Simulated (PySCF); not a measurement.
HNaO, charge +2, singlet, at a GFN2-xTB geometry of the parent state (such geometries of metal compounds can be far from the true shape) (a state made from the parent by changing its charge). This is NaOH less two electrons, in effect Na⁺ beside OH⁺, whose ground state is a triplet. The closed-shell singlet run here fills one of the two oxygen π orbitals and leaves the other empty, so it is not the expected ground state, and the HOMO-LUMO gap lies between these two orbitals.

Input for PySCF:
```python
from pyscf import gto, scf, dft

mol = gto.M(
    atom='''
Na   -0.00000000   -0.00000000   -0.98015460
O     0.00000000    0.00000000    1.08981044
H     0.00000000    0.00000000    2.06321711
''',
    basis='6-31g',
    charge=2,
    verbose=4,
)

mf = dft.RKS(mol)
mf.xc = 'm062x'
mf.kernel()
mf.analyze()
```

Question: Give the total energy at the level M062X/6-31G (PySCF).

Answer: -236.9337 Eh

Question: Give the number of basis functions at the level M062X/6-31G.

Answer: 24

Question: What is the computed HOMO-LUMO gap (M062X/6-31G)?

Answer: 7.49 eV
